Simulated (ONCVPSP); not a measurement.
Building the ONCV potential for Sb (PBE, scalar-relativistic).

Sb (Z = 51), optimised norm-conserving Vanderbilt (ONCV), made with ONCVPSP 4.0.1 (PBE, scalar-relativistic). Core [Kr] 4d10, reference 5s2 5p3. Waves: 5s: rc 1.70 bohr, ncon 4, nbas 9, qcut 4.8 1/bohr, 2 projectors, debl 3.3 Ha; 5p: rc 1.70 bohr, ncon 3, nbas 7, qcut 3.9 1/bohr, local; d scattering state at 0.03 Ha: rc 1.85 bohr, ncon 4, nbas 8, qcut 6.2 1/bohr, 2 projectors, debl 1.5 Ha. Local part: the p channel. Core correction: Teter function, fcfact 6, rcfact 1.65.

All-electron outer shells of the reference configuration (PBE, scalar-relativistic, ld1.x):

```tsv
shell	level (eV)	outermost node (bohr)	outermost maximum (bohr)
4p	-101.79	0.39	0.76
4d	-33.51	0.38	0.84
5s	-12.83	0.95	1.90
5p	-4.83	1.04	2.35
```

Question: Does the generator finish with these settings?

Answer: No. ONCVPSP 4.0.1 stopped with "ERROR pspot: first pseudo wave function has node, program will stop": the optimised pseudo-wave of the first projector has a node, so the radial equation cannot be inverted for a potential. It happened in the s channel.

The ONCVPSP run behind this lasted 0.58 s of wall time on one thread (processor not recorded). The command was `oncvpsp.x < Sb.dat > Sb.out`.
